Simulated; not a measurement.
Results of a calculation; reference values are marked as such.
U III, 90 electrons, occupied as [Rn] 5f3 7p1 (not the ground configuration).

Code: a radial shooting solver on a logarithmic mesh with Libxc functionals. Model: Dirac Kohn-Sham, PBE, spin-unpolarised, spherical densities, point nucleus; open shells fill j = l - 1/2 first.

Energy parts (hartree):
total: -28082.1143
kinetic: 34466.9508
electron-nucleus: -72493.5613
Hartree: 10422.7517
exchange-correlation: -478.2555

Orbitals (lengths in bohr, moments of r in powers of bohr; <r^-3> diverges for s and p1/2; r(max) is where P^2 peaks):
1s1/2: occ. 2; eigenvalue (hartree) -4257.425; r(max) 0.008110
2s1/2: occ. 2; eigenvalue (hartree) -795.5206; r(max) 0.04851
2p1/2: occ. 2; eigenvalue (hartree) -766.8873; r(max) 0.03464
2p3/2: occ. 4; eigenvalue (hartree) -626.1427; r(max) 0.04358; <r^-3> 35330
3s1/2: occ. 2; eigenvalue (hartree) -201.2088; r(max) 0.1369
3p1/2: occ. 2; eigenvalue (hartree) -188.2447; r(max) 0.1268
3p3/2: occ. 4; eigenvalue (hartree) -155.8139; r(max) 0.1446; <r^-3> 8762
3d3/2: occ. 4; eigenvalue (hartree) -135.3810; r(max) 0.1112; <r^-3> 1559
3d5/2: occ. 6; eigenvalue (hartree) -128.8058; r(max) 0.1159; <r^-3> 1200
4s1/2: occ. 2; eigenvalue (hartree) -51.67722; r(max) 0.3049
4p1/2: occ. 2; eigenvalue (hartree) -45.84550; r(max) 0.3009
4p3/2: occ. 4; eigenvalue (hartree) -37.39132; r(max) 0.3354; <r^-3> 2310
4d3/2: occ. 4; eigenvalue (hartree) -28.13219; r(max) 0.3232; <r^-3> 385.4
4d5/2: occ. 6; eigenvalue (hartree) -26.57845; r(max) 0.3331; <r^-3> 288.7
4f5/2: occ. 6; eigenvalue (hartree) -14.41338; r(max) 0.2835; <r^-3> 71.14
4f7/2: occ. 8; eigenvalue (hartree) -14.00869; r(max) 0.2878; <r^-3> 66.58
5s1/2: occ. 2; eigenvalue (hartree) -11.90378; r(max) 0.6342
5p1/2: occ. 2; eigenvalue (hartree) -9.64538; r(max) 0.6529
5p3/2: occ. 4; eigenvalue (hartree) -7.64881; r(max) 0.7247; <r^-3> 543.4
5d3/2: occ. 4; eigenvalue (hartree) -4.35372; r(max) 0.7841; <r^-3> 74.65
5d5/2: occ. 6; eigenvalue (hartree) -4.05815; r(max) 0.8078; <r^-3> 55.12
6s1/2: occ. 2; eigenvalue (hartree) -2.31444; r(max) 1.352
6p1/2: occ. 2; eigenvalue (hartree) -1.66087; r(max) 1.476
6p3/2: occ. 4; eigenvalue (hartree) -1.32816; r(max) 1.665; <r^-3> 87.58
5f5/2: occ. 3; eigenvalue (hartree) -0.69288; r(max) 1.053; <r^-3> 5.880
5f7/2: occ. 0; eigenvalue (hartree) -0.66135; r(max) 1.074; <r^-3> 5.351
7p1/2: occ. 1; eigenvalue (hartree) -0.44872; r(max) 3.723
7p3/2: occ. 0; eigenvalue (hartree) -0.39852; r(max) 4.160; <r^-3> 13.84

The highest occupied level is 7p1/2 at -12.210 eV. The configuration is held as typed, so some empty levels lie below it. The density falls to 0.001 e/bohr^3 at r = 4.66 bohr.

Cost: the run behind this needed 0.26 s of wall time on one thread (processor not recorded).
